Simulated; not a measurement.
Reaction (ligand exchange at the Si–C bond): `CC(F)(F)[SiH2]F` + `BC(=C)O` → `BC(=C)O[SiH2]F` + `CC(F)F`

Computed with an electronic-structure code on PBE0-D4/def2-TZVP structures; ΔE is electronic, products minus reactants. CCSD(T)/CBS adds triple-zeta CCSD(T) − MP2 to the extrapolated MP2 energy (def2 sets, frozen cores). Functionals use def2-TZVPP. B3LYP here is the variant with VWN-RPA as its local correlation; programs differ in this. Each species was taken in one conformer, which may not be the lowest.

| level | ΔE (kJ/mol) | difference from CCSD(T)/CBS |
| --- | --- | --- |
| PBE0-D4 | -124.0 | 8.4 |
| ωB97M-V | -128.3 | 4.1 |
| r2SCAN | -126.7 | 5.7 |
| B3LYP | -129.1 | 3.3 |
| HF/def2-TZVPP | -154.3 | -21.9 |
| MP2/def2-TZVPP | -139.2 | -6.8 |
| SCS-MP2/def2-TZVPP | -140.4 | -8.0 |
| CCSD/def2-TZVPP | -137.9 | -5.5 |
| CCSD(T)/def2-TZVPP | -134.8 | -2.4 |
| SCS-MP2/def2-QZVPP | -139.5 | -7.1 |
| CCSD(T)/CBS | -132.4 | 0 |

Largest T1 diagnostic among the species: 0.013.

In def2-TZVPP, CCSD(T) changes the Hartree–Fock value by +19.6 kJ/mol (the triples alone add +3.1 kJ/mol) and MP2 changes it by +15.1 kJ/mol. From PBE to PBE0 (25 % exact exchange), in def2-TZVPP and without D4, ΔE moves by −10.9 kJ/mol.

CCSD(T)/CBS has its own doubt, a few kJ/mol and more with outer-core shells, so smaller differences from it don't rank the levels.

Wall times of runs on species here (8 to 12 atoms): PBE0-D4/def2-TZVPP single point (4 runs), 2.9 to 15 s each on 2 to 4 threads; PBE0-D4/def2-TZVP vibrational analysis (2 runs), 87 s to 6.5 min each on 2 threads. They ran on various Arm Neoverse and Intel Xeon processors (where recorded). Some hosts were shared with other jobs. The program was a development build.
